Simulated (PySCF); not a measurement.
A spin–spin coupling run with PySCF (density fitting, non-relativistic, gas phase) on SMILES CO[C@H](F)C(F)F, C₃H₅F₃O:

```
$ OMP_NUM_THREADS=1 python probes_run.py task.json out

{"job": {"kind": "j", "xc": "B97-2", "basis": "pcJ-1"}, "charge": 0, "multiplicity": 1}
C      1.759280    -0.581392     0.346695
O      0.740652     0.334013     0.022071
C     -0.486833    -0.214259    -0.131342
F     -0.561885    -0.971422    -1.277413
C     -1.523097     0.893993    -0.243014
F     -1.644703     1.503750     0.951982
F     -1.145150     1.801257    -1.153796
H      1.902679    -1.322978    -0.455447
H      1.533078    -1.111245     1.290383
H      2.684328    -0.005789     0.473970
H     -0.758088    -0.883792     0.711500
H     -2.501648     0.475193    -0.537763
```

Hardware: 1 thread of an Arm Neoverse N1, shared host. The job also computes field gradients.

Q: How large is the calculation?

A: 58 electrons, 239 basis functions and 843 auxiliary functions.

Q: How long does it take, and how much memory does it need?

A: 81 s of wall time, with 14 SCF cycles; peak memory 1 GiB. Times on a shared host scatter by some tens of per cent.

Q: And these other runs on the same molecule and hardware: spin–spin coupling at B3LYP/def2-TZVP; spin–spin coupling at B3LYP/pcJ-0; spin–spin coupling at BHandHLYP/pcJ-1; spin–spin coupling at CAM-B3LYP/pcJ-1; spin–spin coupling at HF/pcJ-1; spin–spin coupling at KT2/pcJ-1?

A: B3LYP/def2-TZVP: 247 functions, 82 s; B3LYP/pcJ-0: 106 functions, 23 s; BHandHLYP/pcJ-1: 239 functions, 88 s; CAM-B3LYP/pcJ-1: 239 functions, 110 s; HF/pcJ-1: 239 functions, 61 s; KT2/pcJ-1: 239 functions, 56 s.
